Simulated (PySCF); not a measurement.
Run record: excited-state job, `C#CB[SiH2]BC1CC1`.

Computed with TDDFT wB97X-D/def2-SVPD, vertical, gas phase, core orbitals frozen in the response (PySCF 2.14.0, density-fitted response routines). Geometry: GFN2-xTB. A driver script takes a list of jobs; this job's settings line and coordinates (Å) are shown.

Command:
```bash
OMP_NUM_THREADS=1 python probes_run.py task.json out
```

Input:
```
{"job": {"kind": "uv", "xc": "wB97X-D", "basis": "def2-SVPD", "nstates": 8, "ntriplets": 3}, "charge": 0, "multiplicity": 1}
C      2.708213     1.907621     0.157481
C      2.547650     0.775931    -0.236671
B      2.319230    -0.625589    -0.695455
Si     0.777425    -1.639946    -0.012993
B     -0.736476    -1.260069    -1.206828
C     -1.697909    -0.078592    -0.983281
C     -1.212660     1.208016    -0.324078
C     -2.137782     0.327898     0.418631
H      2.854581     2.892319     0.497718
H      3.038721    -1.062468    -1.513574
H      1.074574    -3.090124     0.067401
H      0.505760    -1.320957     1.411278
H     -0.896261    -1.906597    -2.176632
H     -2.469791     0.094725    -1.729933
H     -0.180739     1.255453    -0.010417
H     -1.587221     2.137073    -0.728342
H     -3.166297     0.634043     0.541176
H     -1.749777    -0.242420     1.248104
```

Q: Give the output.

A: 
```
coarse grid: 15432 points
cycle   1  E = -535.1395467417  dE =  1.071e+00  |g| = 3.208e-01  |ddm| = 9.097e+00
cycle   2  E = -535.1635400356  dE = -2.399e-02  |g| = 2.221e-01  |ddm| = 1.453e+00
cycle   3  E = -535.1750046527  dE = -1.146e-02  |g| = 7.849e-02  |ddm| = 5.310e-01
cycle   4  E = -535.1764221412  dE = -1.417e-03  |g| = 3.626e-02  |ddm| = 2.424e-01
cycle   5  E = -535.1768058970  dE = -3.838e-04  |g| = 5.734e-03  |ddm| = 8.568e-02
cycle   6  E = -535.1768232994  dE = -1.740e-05  |g| = 2.131e-03  |ddm| = 2.521e-02
cycle   7  E = -535.1768264497  dE = -3.150e-06  |g| = 7.456e-04  |ddm| = 8.452e-03
final grid: 144104 points
cycle   8  E = -535.2567350001  dE = -8.593e-05  |g| = 3.179e-03  |ddm| = 2.616e-01
cycle   9  E = -535.2567374728  dE = -2.473e-06  |g| = 2.118e-03  |ddm| = 2.959e-02
cycle  10  E = -535.2567385708  dE = -1.098e-06  |g| = 6.836e-04  |ddm| = 5.042e-03
cycle  11  E = -535.2567386910  dE = -1.203e-07  |g| = 4.058e-04  |ddm| = 2.497e-03
cycle  12  E = -535.2567387374  dE = -4.637e-08  |g| = 7.032e-05  |ddm| = 6.784e-04
cycle  13  E = -535.2567387407  dE = -3.322e-09  |g| = 2.366e-05  |ddm| = 2.775e-04
cycle  14  E = -535.2567387413  dE = -5.978e-10  |g| = 9.009e-06  |ddm| = 1.420e-04
converged SCF energy = -535.2567387413

Static polarisability (au): isotropic 112.481, principal 90.447 115.688 131.310

Singlet excitations
state   eV       nm        f      main configurations
  1   3.3857    366.2   0.01018   H->L 0.83, H-1->L 0.08
  2   4.4906    276.1   0.04912   H-1->L 0.54, H->L+1 0.17, H-1->L+1 0.09
  3   5.1673    239.9   0.01468   H-2->L 0.53, H->L+1 0.13
  4   5.2303    237.0   0.01344   H->L+1 0.30, H-1->L 0.23, H-4->L 0.22
  5   5.3573    231.4   0.02505   H-6->L 0.36, H-2->L 0.14, H-2->L+1 0.10
  6   5.6406    219.8   0.01764   H-4->L 0.34, H-6->L 0.16, H-3->L 0.12
  7   5.6860    218.1   0.01528   H-5->L 0.55, H-4->L 0.17, H-2->L+1 0.13
  8   6.0450    205.1   0.09890   H-3->L 0.49, H-6->L 0.20, H-3->L+1 0.12

Triplet excitations (Tamm-Dancoff, eV): 2.8933 3.8180 4.0559
```

The SCF starts on a coarse grid where the log names one; the energy can jump when the final grid takes over, and dE then counts from the start density on the new grid. H and L stand for HOMO and LUMO; the number after each pair is its weight.

Q: How does the lowest singlet excitation compare with the HOMO–LUMO gap?

A: HOMO -9.25 eV and LUMO -0.98 eV give a gap of 8.27 eV; S1 at 3.39 eV lies 4.88 eV below it.

Main results: HOMO -9.25 eV, LUMO -0.98 eV; lowest singlet 3.39 eV; lowest triplet 2.89 eV (Tamm–Dancoff); mean polarisability 112.5 au.

Q: Estimate the wall time. Hardware: an Arm Neoverse V2 with one thread, no GPU, shared host with 32 logical CPUs at a one-minute load of 30. And the peak memory of the process?

A: About 60 s, with 1.1 GiB resident at the peak, the Python interpreter and its libraries included.

One conformer stands for the species.
Labels such as C1 count atoms from 1, the log's own numbers from 0.

Note: wB97X-D ran without an empirical dispersion term, which enters the total energy and its gradient alone.
